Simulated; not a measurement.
Values are calculated unless marked as measured or tabulated.
Species: U XIX. Configuration: [Xe] 4f14 5d6.

Level of theory: scalar-relativistic Kohn-Sham, LDA (Slater exchange, VWN5 correlation), spin-polarised, spherical densities, finite nucleus; open shells are filled with parallel spins first (spin-orbit coupling, left out, can overturn this in heavy ions); Fermi nuclear charge, rms radius 5.8571 fm (a radial shooting solver on a logarithmic mesh with Libxc functionals).

Energy parts (Ry):
total: -55684.3560
kinetic: 65406.9761
electron-nucleus: -138931.9756
Hartree: 18728.7879
exchange-correlation: -888.1444

Orbitals (lengths in bohr, moments of r in powers of bohr; <r^-3> diverges for s and p1/2):
orbital  occ.  eigenvalue (Ry)      <r^2>  <r^-3>
1s up       1        -8540.635  0.0002623       -
1s down     1        -8540.633  0.0002623       -
2s up       1        -1619.081   0.003917       -
2s down     1        -1619.010   0.003917       -
2p up       3        -1351.328   0.003497   47460
2p down     3        -1351.265   0.003497   47460
3s up       1        -428.5920    0.02508       -
3s down     1        -428.5519    0.02507       -
3p up       3        -354.2065    0.02685   11520
3p down     3        -354.1644    0.02685   11520
3d up       5        -289.3624    0.02235    1282
3d down     5        -289.3049    0.02235    1282
4s up       1        -128.5124     0.1155       -
4s down     1        -128.4410     0.1155       -
4p up       3        -104.1285     0.1345    3046
4p down     3        -104.0564     0.1344    3046
4d up       5        -79.52786     0.1462   309.6
4d down     5        -79.44421     0.1460   309.8
4f up       7        -53.46642     0.1441   69.57
4f down     7        -53.37772     0.1436   69.70
5s up       1        -47.79134     0.4724       -
5s down     1        -47.47993     0.4706       -
5p up       3        -39.83819     0.5783   797.5
5p down     3        -39.49196     0.5771   802.4
5d up       5        -31.22560     0.7254   73.72
5d down     1        -30.86782     0.7264   73.86
6s up       0        -24.08591      1.541       -
6s down     0        -23.85276      1.556       -
6p up       0        -20.95201      1.867   291.6
6p down     0        -20.76098      1.889   286.3

The highest occupied level is 5d down at -419.98 eV. The spin density at the nucleus is -71.86 e/bohr^3 (1s -3.86, 2s -15.49, 3s -0.35, 4s 7.73, 5s -59.90).

Run time: the run behind this took 0.29 s of wall time on one thread (processor not recorded).
